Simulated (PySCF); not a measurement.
Al(H)2(Me)(SH2) (CH7AlS), SMILES S.[AlH2][CH3] (of its parts, which are bonded in the computed structure), neutral, multiplicity 1. Atoms are numbered in the order given.

```xyz
10

Al    -0.7933    -0.8291     0.0000
H     -1.5943    -0.6795     1.3723
H     -1.5943    -0.6795    -1.3723
C      0.9273    -1.8016     0.0000
H      1.5403    -1.5845    -0.8925
H      0.7528    -2.8931     0.0000
H      1.5403    -1.5845     0.8925
S      0.1257     1.6284     0.0000
H      1.0466     1.4773     0.9814
H      1.0466     1.4773    -0.9814
```
Charge 0, spin multiplicity 1.

Coordinates come from a B3LYP-D3(BJ)/def2-SVP optimisation.

Level of theory: HF/pcSseg-1 in PySCF.

GIAO shieldings, no solvent; atoms alike by connectivity are averaged. δ = σ(ref) − σ: ¹H against TMS (σ = 31.99 ppm); ¹³C against TMS (σ = 192.6 ppm); ³³S against H2S (σ = 725.2 ppm), references at their B3LYP-D3(BJ)/def2-TZVP geometries, non-relativistic.

| nucleus | atoms | count | δ (ppm) |
|---|---|---|---|
| ¹H | H2, H3 | 2 | 4.29 |
| ¹H | H9, H10 | 2 | 2.83 |
| ¹H | H5, H6, H7 | 3 | -0.19 |
| ¹³C | C4 | 1 | -5.6 |
| ³³S | S8 | 1 | 46.0 |
